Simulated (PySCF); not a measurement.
**Ac(III) with different ligands**

Computed with PySCF 2.14.0, PBE, def2-SVP on the ligands, density fitting, scalar-relativistic core potentials, no spin-orbit coupling, vacuum. The metal has Stuttgart RSC 1997 with ECP60. Each complex is relaxed within the symmetry of a template of the same shape. Distances are means of the shortest metal–ligand contacts, charges and spins Mulliken's; removal energies are rigid, with the ligand's formal charge and no counterpoise, so too large; for an anion taken off a cation in vacuum most of it is the attraction of opposite charges, and multiply charged cations can part far more cheaply with an electron moved from ligand to metal.

```json
{"complex": "Ac(CN)3", "point group": "C3v", "M–first ligand (Å)": "2.537", "charge on M (e)": "1.05", "dipole (D)": "6.53", "HOMO–LUMO gap (eV)": "3.91", "removal of one first-named ligand (eV)": "8.30", "strongest infrared band, degenerate modes summed (cm⁻¹)": "2160", "unstable modes (below −25 cm⁻¹)": "0"}
{"complex": "Ac(OH)3", "point group": "C3v", "M–first ligand (Å)": "2.230", "charge on M (e)": "0.80", "dipole (D)": "2.34", "HOMO–LUMO gap (eV)": "4.10", "removal of one first-named ligand (eV)": "10.76", "strongest infrared band, degenerate modes summed (cm⁻¹)": "369", "unstable modes (below −25 cm⁻¹)": "0"}
{"complex": "Ac(HCOO)3", "point group": "D3", "M–first ligand (Å)": "2.544", "charge on M (e)": "0.99", "dipole (D)": "0.00", "HOMO–LUMO gap (eV)": "5.33", "removal of one first-named ligand (eV)": "8.89", "strongest infrared band, degenerate modes summed (cm⁻¹)": "1577", "unstable modes (below −25 cm⁻¹)": "0"}
```

**Question.** What does the calculation give for Ac(CH3)3?

**Answer.** point group: C3, M–first ligand (Å): 2.550, charge on M (e): 0.65, dipole (D): 4.95, HOMO–LUMO gap (eV): 2.80, removal of one first-named ligand (eV): 8.93, unstable modes (below −25 cm⁻¹): not given.
```xyz
13

Ac    0.0000    0.0000   -1.2057
C     2.2257    0.0062    0.0394
H     3.1010    0.3070   -0.5847
H     2.1990    0.7063    0.9067
H     2.4560   -1.0047    0.4510
C    -1.1182    1.9244    0.0394
H    -1.8163    2.5320   -0.5847
H    -1.7111    1.5512    0.9067
H    -0.3579    2.6293    0.4510
C    -1.1075   -1.9306    0.0394
H    -1.2847   -2.8390   -0.5847
H    -0.4878   -2.2575    0.9067
H    -2.0981   -1.6246    0.4510
```

Moved off a saddle point of the template and relaxed again: Ac(CN)3, Ac(CH3)3, Ac(HCOO)3. One start shape was tried for each, so a minimum needn't be the lowest isomer.

Time and hardware: 15 timed runs behind this (inputs of 7 to 13 atoms) took 2.7 s to 4.3 min of wall time each (median 59 s), on 4 threads of Arm Neoverse V1 or Arm Neoverse V2. The hosts were shared with other jobs, which can slow a run.
